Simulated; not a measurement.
Reactions of CH8OSi3, SMILES `[SiH3][SiH]1CO[SiH2]1`.

Isolated molecules relaxed with PBE0-D4/def2-TZVP; ΔE leaves out vibrations. CCSD(T)/CBS is the MP2 limit (def2-TZVPP, def2-QZVPP) plus CCSD(T) − MP2 in def2-TZVPP, frozen cores. This one scheme is used for every species, atoms too. No spin–orbit coupling; open shells (•) take unrestricted orbitals. Spin–orbit coupling would lower the free atoms: a little for C, O, Si. One conformer a species, not always the lowest.

(1) Order these by ΔE at CCSD(T)/CBS, lowest first. (Best estimate.)
A. `[SiH3][SiH]1CO[SiH2]1` → C• + 8 H• + O• + 3 Si•
B. `[SiH3][SiH]1CO[SiH2]1` + HCl → `Cl[SiH]1CO[SiH2]1` + SiH₄
C. `[SiH3][SiH]1CO[SiH2]1` + CH₄ → `C[SiH]1CO[SiH2]1` + SiH₄
D. `[SiH3][SiH]1CO[SiH2]1` + H₂ → `C1O[SiH2][SiH2]1` + SiH₄
E. `[SiH3][SiH]1CO[SiH2]1` + `CBCl` → `CB[SiH3]` + `Cl[SiH]1CO[SiH2]1`
F. `[SiH3][SiH]1CO[SiH2]1` + `FCCl` → `Cl[SiH]1CO[SiH2]1` + `FC[SiH3]`
G. `[SiH3][SiH]1CO[SiH2]1` + `C=C=C(N)F` → `C=C=C(F)N[SiH3]` + `C1O[SiH2][SiH2]1`
H. `[SiH3][SiH]1CO[SiH2]1` → `O=C[SiH]([SiH3])[SiH3]`

Largest T1 diagnostic: 0.016, for `O=C[SiH]([SiH3])[SiH3]`.

Results:

(1) F (-120.0 kJ/mol), B (-87.1 kJ/mol), G (-41.1 kJ/mol), D (-10.5 kJ/mol), C (+15.0 kJ/mol), E (+36.8 kJ/mol), H (+90.9 kJ/mol), A (+4296.0 kJ/mol).

Wall-clock times of runs on species here (2 to 13 atoms): PBE0-D4/def2-TZVPP single point (15 runs), 0.05 to 7 s each; CCSD(T)/def2-TZVPP single point (15 runs), 0.1 s to 5.9 min each. They ran on 2 to 4 threads of Arm Neoverse V1 or Arm Neoverse V2 (where recorded). Some hosts were shared with other jobs. The program was a development build.
